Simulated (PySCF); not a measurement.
FK (SMILES [F][K]), singlet, at a GFN2-xTB geometry (such geometries of metal compounds can be far from the true shape); CASSCF(2,4)/def2-SVP (PySCF).

A correct input:

PySCF was given this input:
```python
from pyscf import gto, scf, mcscf
import numpy

mol = gto.Mole()
mol.atom = '''
    K    -0.000000   -0.000000   -0.649927
    F     0.000000    0.000000    1.372068
'''
mol.basis = 'def2-svp'
mol.charge = 0
mol.spin = 0
mol.verbose = 4
mol.build()

mf = scf.RHF(mol)
mf.kernel()
mc = mcscf.CASSCF(mf, 4, 2)
mc.fix_spin_(ss=0.0)
mc.kernel()
occ = numpy.linalg.eigvalsh(mc.fcisolver.make_rdm1(mc.ci, mc.ncas, mc.nelecas))[::-1]
ss = mc.fcisolver.spin_square(mc.ci, mc.ncas, mc.nelecas)[0]
print('natural occupations', occ.round(4), ' <S^2>', round(ss, 4))
```

It converges to -698.45717 Eh.

Edit:
```diff
 mf.kernel()
-mc = mcscf.CASSCF(mf, 4, 2)
+mc = mcscf.CASSCF(mf, 2, 4)
 mc.fix_spin_(ss=0.0)
```

Task: Predict the outcome of the edited job.

Result: The numbers of orbitals and electrons are swapped; PySCF takes orbitals first. The program accepts it, but four electrons fill both orbitals, so the wavefunction is a single determinant and the energy is just the RHF one, -698.45717 Eh. This matches the correct input only because that run stalled at its RHF starting point (leading natural occupation 1.9999996) and recovered practically no correlation; it would need better starting orbitals to do so.

Edit:
```diff
 mf.kernel()
-mc = mcscf.CASSCF(mf, 4, 2)
+mc = mcscf.CASSCF(mf, 39, 2)
 mc.fix_spin_(ss=0.0)
```

Task: What happens when this is run?

Result: The active space reaches past the basis. The run stops with an error: `AssertionError`.
